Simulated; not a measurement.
The numbers below are computed, except where a source is named.
Problem. Ionisation of neutral plutonium, [Rn] 5f6 7s2, to Pu+, [Rn] 5f6 7s1, under several functionals. Dirac Kohn-Sham, spin-unpolarised, spherical densities, point nucleus; open shells are shared between the two j in proportion to 2j + 1; a radial shooting solver on a logarithmic mesh with Libxc functionals. The NIST Atomic Spectra Database gives 6.026 eV (measured). Rank these functionals by the error of their Delta-SCF ionisation energy: BP86; B86b exchange with PBE correlation; PBEsol; LDA (Slater exchange, Perdew-Zunger correlation); AM05; LDA (Slater exchange, Perdew-Wang correlation); XLYP.

Solution. From best to worst: AM05 6.311 eV (+0.285); XLYP 6.330 eV (+0.304); B86b exchange with PBE correlation 6.375 eV (+0.349); PBEsol 6.378 eV (+0.352); BP86 6.535 eV (+0.509); LDA (Slater exchange, Perdew-Wang correlation) 6.588 eV (+0.562); LDA (Slater exchange, Perdew-Zunger correlation) 6.594 eV (+0.569). Spin polarisation and multiplet splitting are left out, so open shells lie too high by an amount that depends on their filling. Sharing an open shell by 2j + 1 raises it above the true ground level by a part of the spin-orbit splitting, which enters the differences from NIST.

Beside tabulated values, note that spin-unpolarised runs miss the spin-polarisation part of the exchange energy of open shells.

Timing: 14 timed runs behind this took 0.29 to 0.33 s of wall time each (median 0.32 s), on one thread (processor not recorded).
